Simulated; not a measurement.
Cost and result for the atomization energy of C$_{2}$H$_{6}$ClFGe (`FC[CH](Cl)[GeH3]`) (11 atoms, 10 bonds).

Cartesian coordinates in Å:
```
F -2.176 -0.453 1.357
C -1.180 0.260 0.725
C -0.136 -0.652 0.151
Cl 0.736 -1.523 1.447
Ge 1.195 0.320 -0.944
H -0.744 0.950 1.454
H -1.646 0.833 -0.085
H -0.615 -1.417 -0.463
H 0.473 1.026 -2.106
H 1.893 1.356 -0.053
H 2.201 -0.700 -1.483
```

Charge 0, multiplicity 1. Correlated methods include outer-core shells of Ge, which these sets cover unevenly. Scalar relativity is left out up to krypton. The structure was optimised at the PBE0-D4/def2-TZVP level. It is one conformer, not always the lowest. Program: an electronic-structure code. Hardware: A = 2 threads of an AMD EPYC 7R13 on a shared host; B = 2 threads of an AMD EPYC 7R13 on a shared host and a share of an NVIDIA H100 80 GB. Times are those of one run each, without the atoms' runs, and a repeat can differ threefold. Electronic energies, without spin–orbit coupling; frozen cores. CCSD(T)/CBS adds CCSD(T) − MP2 in def2-TZVPP to the MP2 limit, and its time is that of the two runs behind it. T1 = 0.011. With those shells the extrapolation isn't a true limit. B3LYP takes the VWN-RPA correlation (the form of Gaussian; ORCA's B3LYP/G).

CCSD(T)/CBS is a level of theory with its own doubt, some kJ/mol a heavy atom from the limit and from the frozen cores, so smaller differences don't rank the functionals.

```
                                 level  functions  wall time  atomization (kcal/mol)  difference from CCSD(T)/CBS  per bond
                CCSD(T)/def2-TZVPP [B]        267      4.3 s                   857.7                        -20.2      -2.0
   PBE-D4/def2-TZVPP (with forces) [A]        267      4.8 s                   890.4                         12.5       1.2
                    MP2/def2-QZVPP [B]        510        6 s                   880.7                          2.8       0.3
                PBE0-D4/def2-TZVPP [A]        267      6.5 s                   876.4                         -1.5      -0.2
r2SCAN-D4/def2-TZVPP (with forces) [A]        267        9 s                   878.4                          0.5       0.0
                     CCSD(T)/CBS(def2)          –       10 s                   877.9                          0.0       0.0
 B3LYP-D4/def2-TZVPP (with forces) [A]        267       11 s                   870.4                         -7.5      -0.8
                 B2PLYP/def2-TZVPP [A]        267       12 s                   862.8                        -15.1      -1.5
                ωB97X-V/def2-TZVPP [A]        267       14 s                   879.7                          1.8       0.2
  ωB97M-V/def2-TZVPP (with forces) [A]        267       21 s                   875.5                         -2.4      -0.2
```

The D4 term adds +9.4 kcal/mol with B3LYP and +4.9 kcal/mol with PBE0; it sums over pairs of atoms, weighted by their polarisabilities, and B3LYP, whose exchange is more repulsive, gets the larger term. In def2-TZVPP, CCSD(T) changes the Hartree–Fock value by +224.5 kcal/mol (the triples alone add +13.4 kcal/mol) and MP2 changes it by +235.8 kcal/mol; breaking electron pairs costs correlation energy, which Hartree–Fock lacks. From PBE to PBE0 (25 % exact exchange), in def2-TZVPP and without D4, the atomization energy moves by −13.2 kcal/mol: exact exchange takes away binding that semilocal exchange gives to molecules.

For some Ge, Se and Sn compounds the MP2-based and the directly extrapolated limit differ by 10 to 25 kJ/mol.
